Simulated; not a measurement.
CH₆ClNSi₂ (`[SiH3][Si]1(Cl)CN1`), relaxed with RKS PBE0-D4/def2-TZVP from a PBE-D4/def2-SVP geometry. The force threshold is 0.005 eV/Å; the program also tests the step.

The species carries charge 0 and has multiplicity 1.

Start:

```xyz
11

Si    0.443    2.016   -0.265
Si    0.272   -0.210    0.412
Cl    1.518   -0.570    2.058
C    -1.092   -1.458    0.158
N     0.057   -1.438   -0.796
H    -0.483    2.240   -1.428
H     0.058    2.913    0.878
H     1.860    2.313   -0.674
H    -1.129   -2.269    0.917
H    -2.084   -1.238   -0.282
H     0.580   -2.299   -0.979
```

```tsv
step	energy (eV)	largest force (eV/Å)	largest move (Å)
1	-30891.5244	0.757	0.000
2	-30891.5797	0.514	0.037
3	-30891.5891	0.088	0.026
4	-30891.5899	0.056	0.017
5	-30891.5902	0.043	0.019
6	-30891.5902	0.028	0.016
7	-30891.5904	0.015	0.012
8	-30891.5905	0.006	0.013
9	-30891.5905	0.007	0.009
10	-30891.5905	0.002	0.005
```

End:

```xyz
11

Si    0.429    1.997   -0.262
Si    0.277   -0.222    0.406
Cl    1.483   -0.572    2.040
C    -1.081   -1.422    0.148
N     0.094   -1.434   -0.779
H    -0.540    2.229   -1.362
H     0.110    2.877    0.892
H     1.810    2.279   -0.731
H    -1.142   -2.230    0.878
H    -2.033   -1.202   -0.329
H     0.594   -2.301   -0.902
```

Run time 34 s (4 threads of an Intel Xeon Platinum 8488C on a shared host); peak host memory 0.63 GiB.
